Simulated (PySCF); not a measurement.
One of the candidates below gave these computed data.

All candidates are C6H6O3.

| technique | computed result |
| --- | --- |
| NMR, other nuclei | isotropic shieldings of nuclei other than C and H, by class: -252 (1 O), 58 (1 O), 220 (1 O) ppm [GIAO PBE0/pcSseg-1] |
| UV, first state | lowest singlet excitation: 3.99 eV (311 nm, f = 0.000) [TDDFT PBE0/def2-SVPD] |
| Dipole | 3.91 D [PBE0/def2-SVPD] |
| Polarisability | 83.9 au [PBE0/def2-SVPD] |
| Triplet | lowest triplet excitation (Tamm–Dancoff): 2.96 eV [TDA PBE0/def2-SVPD] |
| UV, strongest line | among the 6 lowest singlet transitions: S2 at 4.65 eV (266 nm, f = 0.373) [TDDFT PBE0/def2-SVPD] |
| 13C NMR | chemical shifts (computed TMS as zero) by class: 185.5 (1 C), 166.3 (1 C), 149.7 (1 C), 128.7 (1 C), 91.6 (1 C), 28.6 (1 C) ppm [GIAO PBE0/pcSseg-1] |
| Rotational structure | rotational constants A, B, C: 3.850, 1.142, 0.886 GHz [GFN2-xTB] |
| 1H NMR | chemical shifts (computed TMS as zero) by class: 7.62 (1 H), 5.73 (1 H), 5.12 (1 H), 2.30 (3 H) ppm [GIAO PBE0/pcSseg-1] |

The electronic properties come from PySCF, for the isolated species, density fitting. Levels stand in brackets. Geometry: GFN2-xTB, one conformer, isolated molecule. NMR classes are plain means over equivalent atoms (diastereotopic ones count apart unless rotation or inversion swaps them), as if these changed places fast.

Question: Which candidate is it?
A. `CC(=O)c1ccc(O)o1`
B. `COC(=O)c1ccoc1`
C. `COC(=O)c1ccco1`
D. `CC(=O)Oc1ccco1`

Answer: A. It is `CC(=O)c1ccc(O)o1`. Numbering: `[CH3:1][C:2](=[O:3])[c:4]1[cH:5][cH:6][c:7]([OH:8])[o:9]1`. Its formula, C6H6O3, gives 4 degrees of unsaturation: 1 ring and 3 π bonds in the structure found (Kekulé form). 6 carbons fall into 6 classes; from least to most shielded: ketone carbonyl carbon [C2] (185.5 ppm), aromatic carbon bearing oxygen [C7] (166.3 ppm), substituted aromatic carbon [C4] (149.7 ppm), aromatic CH carbon [C5] (128.7 ppm), aromatic CH carbon [C6] (91.6 ppm), methyl carbon next to a carbonyl [C1] (28.6 ppm). Hydrogen classes from least to most shielded: 1 H on an aromatic CH carbon, C5 (7.62 ppm), 1 H on an aromatic CH carbon, C6 (5.73 ppm), 1 H on a phenol-type oxygen, O8 (5.12 ppm), 3 H on a methyl carbon next to a carbonyl, C1 (2.30 ppm). The other shieldings belong to: -252 ppm, ketone oxygen [O3]; 58 ppm, furan-type oxygen [O9]; 220 ppm, phenol-type oxygen [O8]. S1 is mainly HOMO−1→LUMO (weight 0.97); the largest Löwdin shares of the orbital it empties are 0.66 on the ketone oxygen, 0.12 on the ketone carbonyl carbon, 0.11 on the methyl carbon next to a carbonyl and 0.07 on the substituted aromatic carbon, of the orbital it fills 0.21 on the ketone carbonyl carbon, 0.20 on the ketone oxygen, 0.17 on an aromatic CH carbon and 0.10 on the aromatic carbon bearing oxygen. The optimised geometry has point group Cs and is an asymmetric top.

The others, at the same levels:
- `COC(=O)c1ccoc1` fails: its computed 13C shifts are 169.8 (1 C), 154.7 (1 C), 147.3 (1 C), 126.9 (1 C), 118.6 (1 C), 53.7 (1 C) ppm, 1H shifts are 8.27 (1 H), 7.45 (1 H), 7.03 (1 H), 4.07 (3 H) ppm and rotational constant A is 4.716 GHz (against 3.850 GHz).
- `CC(=O)Oc1ccco1` fails: its computed 13C shifts are 169.8 (1 C), 160.3 (1 C), 136.6 (1 C), 118.1 (1 C), 99.8 (1 C), 23.8 (1 C) ppm, 1H shifts are 7.06 (1 H), 6.99 (1 H), 6.65 (1 H), 2.30 (3 H) ppm and rotational constant A is 5.005 GHz (against 3.850 GHz).
- `COC(=O)c1ccco1` fails: its computed 13C shifts are 165.4 (1 C), 151.8 (1 C), 150.6 (1 C), 127.7 (1 C), 118.7 (1 C), 53.4 (1 C) ppm, 1H shifts are 7.68 (1 H), 7.57 (1 H), 6.80 (1 H), 4.05 (3 H) ppm and rotational constant A is 4.583 GHz (against 3.850 GHz).

Each candidate is one conformer, not necessarily the lowest. The conformers computed, where there is a choice (atom-mapped SMILES and torsion angles):
- `[CH3:1][C:2](=[O:3])[c:4]1[cH:5][cH:6][c:7]([OH:8])[o:9]1`: C1–C2–C4–C5 180°, H–O8–C7–C6 180°
- `[CH3:1][O:2][C:3](=[O:4])[c:5]1[cH:6][cH:7][o:8][cH:9]1`: C1–O2–C3–O4 0°, O2–C3–C5–C6 0°
- `[CH3:1][C:2](=[O:3])[O:4][c:5]1[cH:6][cH:7][cH:8][o:9]1`: C1–C2–O4–C5 180°, C2–O4–C5–C6 0°
- `[CH3:1][O:2][C:3](=[O:4])[c:5]1[cH:6][cH:7][cH:8][o:9]1`: C1–O2–C3–O4 0°, O2–C3–C5–C6 180°

Time and hardware: 8 timed runs behind this (inputs of 15 atoms) needed 22 to 85 s of wall time each (median 35 s), on one thread of Arm Neoverse V1 (where recorded). Among them: PBE0/pcSseg-1 NMR shielding (4 runs), 22 to 28 s each; TDDFT PBE0/def2-SVPD, 41 s. The times give a sense of scale, and aren't a controlled comparison. Some hosts were shared, so the times are rough.
